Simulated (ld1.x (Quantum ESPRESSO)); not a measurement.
Scattering properties, PAW potential for Ir (Z = 77)

* Element: Ir
* Generator: ld1.x (Quantum ESPRESSO) 7.5
* Type: PAW
* Functional: PBE
* Relativity: scalar-relativistic
* Frozen core: [Xe]
* Valence charge: 23
* Reference configuration: 4f14 5d8 6s1 6p0
* Partial waves: 6s (bound): rcut 2.75, rcutus 2.95 bohr; 6s channel at 4.35 Ry: rcut 2.75, rcutus 2.95 bohr; 6p (bound, empty): rcut 4.05, rcutus 4.60 bohr; 6p channel at 0.75 Ry: rcut 4.05, rcutus 4.60 bohr; 5d (bound): rcut 1.65, rcutus 1.95 bohr; 5d channel at 1.6 Ry: rcut 1.65, rcutus 1.95 bohr; 4f (bound): rcut 0.60, rcutus 0.80 bohr; 4f channel at 0.1 Ry: rcut 0.60, rcutus 0.80 bohr
* Local potential: all-electron potential smoothed inside 0.80 bohr (lloc = -1)
* Core correction: Bessel-smoothed model core inside 0.40 bohr
* Augmentation charge: BESSEL, radius 0.55 bohr

The phase is arctan(r·u′/u) with u = r·R(r), unwrapped; energies in Ry, scanned from -6 to 5 Ry. A pole is an energy at which the radial function vanishes at the test radius. The pseudo phase is shifted by a multiple of π to meet the all-electron one at the reference energy, and phase errors are pseudo minus all-electron; the curves can meet again beyond the range given. Levels narrower than the energy grid can be missing from the lists of poles. Where the grid stepped over a known ghost or core level, its pole and its step of π were put in at the level’s energy.

```tsv
channel	radius (bohr)	reference energy (Ry)	poles, all-electron	poles, pseudo	unbroken range about the reference energy with phases within 0.05 rad	phase error 1 Ry above the reference energy (rad)
s	5.01	-0.41	-0.32, 1.51, 4.43	-0.32, 1.52, 4.43	below 2.7	+0.019
p	5.01	-0.07	-3.84, 0.24, 2.19	0.24, 3.59	-3.8 to 1.0	+0.013
d	5.01	-0.40	-0.38, 1.13, 3.43	-0.38, 1.13, 3.20, 3.51	below 3.2	-0.000
f	5.01	-4.38	1.28, 2.96	1.28, 2.96	the whole range	+0.000
```

The ghost test of this file was not conclusive. Its overlap operator is not positive definite in a basis up to 400 Ry (lowest eigenvalue s -0.52, p -0.45), so the file is unfit for use: the generalised eigenproblem breaks down once the basis is large enough, and its test numbers describe a broken file.

Phases in the d channel:

```
E (Ry)  all-electron   pseudo
 -6.00         1.490    1.490
 -5.74         1.488    1.488
 -5.48         1.486    1.486
 -5.22         1.484    1.484
 -4.96         1.482    1.482
 -4.70         1.480    1.480
 -4.44         1.477    1.477
 -4.18         1.474    1.474
 -3.92         1.471    1.471
 -3.66         1.468    1.468
 -3.40         1.464    1.464
 -3.14         1.460    1.460
 -2.88         1.455    1.455
 -2.62         1.449    1.449
 -2.36         1.443    1.443
 -2.10         1.436    1.436
 -1.84         1.427    1.427
 -1.58         1.416    1.416
 -1.32         1.402    1.402
 -1.06         1.383    1.383
 -0.80         1.355    1.355
 -0.54         1.296    1.296
 -0.28        -1.818   -1.818
 -0.02        -1.959   -1.959
  0.24        -2.335   -2.335
  0.50        -3.911   -3.912
  0.76        -4.513   -4.513
  1.02        -4.672   -4.672
  1.28        -4.761   -4.761
  1.54        -4.845   -4.845
  1.80        -4.988   -4.988
  2.06        -5.577   -5.579
  2.32        -7.343   -7.347
  2.58        -7.659   -7.662
  2.84        -7.757   -7.760
  3.10        -7.809   -7.819
  3.36        -7.845  -10.969
  3.62        -7.876  -11.010
  3.88        -7.908  -11.042
  4.14        -7.947  -11.079
  4.40        -8.009  -11.133
  4.66        -8.153  -11.243
  4.92        -8.986  -11.699
```

Time and hardware: the run behind this needed 4.2 s on one thread (processor not recorded).
